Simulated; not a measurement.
MgC4⁺. Total charge 1; doublet. Geometry PBE0-D4/def2-SVP; atoms count from 1.

```csv
atom,x (Å),y (Å),z (Å)
Mg1,-0.7494,2.7719,1.1175
C2,0.6512,-2.4072,-0.9720
C3,-0.2779,1.0269,0.4150
C4,0.0222,-0.0825,-0.0327
C5,0.3539,-1.3090,-0.5278
```

The structure comes from a short search, and lower isomers may exist.

**Question.** Estimate the Mulliken populations from the PBE0/def2-TZVP orbitals of the program.

**Answer.** 
```json
{"atom": "Mg1", "charge (e)": "1.44", "spin (α − β)": "-0.02"}
{"atom": "C2", "charge (e)": "0.12", "spin (α − β)": "1.35"}
{"atom": "C3", "charge (e)": "0.13", "spin (α − β)": "-0.21"}
{"atom": "C4", "charge (e)": "-0.66", "spin (α − β)": "0.14"}
{"atom": "C5", "charge (e)": "-0.03", "spin (α − β)": "-0.26"}
```
Mulliken values depend strongly on the basis.

**Question.** Where does the spin sit?

**Answer.** Summed by element: Mg -0.02, C 1.02, of 1 unpaired in all. Largest on single atoms: C2 1.35, C5 -0.26, C3 -0.21.

**Question.** And the Mayer bond orders between heavy atoms (over 0.3)?

**Answer.** Mg1–C3 0.48 (1.94 Å); Mg1–C4 0.42 (3.17 Å); C2–C5 2.58 (1.22 Å); C3–C4 3.04 (1.23 Å); C4–C5 1.50 (1.36 Å).
